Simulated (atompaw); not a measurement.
## Pseudopotential generation for radium (Ra): PAW (atompaw), PBE, scalar-relativistic.

atompaw 4.2.0.5 input, output lines left out:

```
Ra 88
GGA-PBE scalarrelativistic loggrid 2001 logderivrange -3 5 201
7 7 6 4 0 0
7 1 0
6 2 0
0 0 0
c
c
c
c
c
c
v
c
c
c
c
v
v
c
c
c
v
c
2
3.00 2.40 2.05 2.05
y
1.05
n
n
y
0.75
n
custom rrkj gramschmidtortho sinc
3 -0.5 ultrasoft
3.00
3.00
2.95
3.00
3.00
3.00
```

Does this generation succeed?

No. atompaw 4.2.0.5 stopped with "atompaw: The overlap operator has at least one negative eigenvalue!": the overlap operator built from these waves and projectors is not positive definite.

Time and hardware: the atompaw run behind this lasted 13 s of wall time on one thread (processor not recorded).
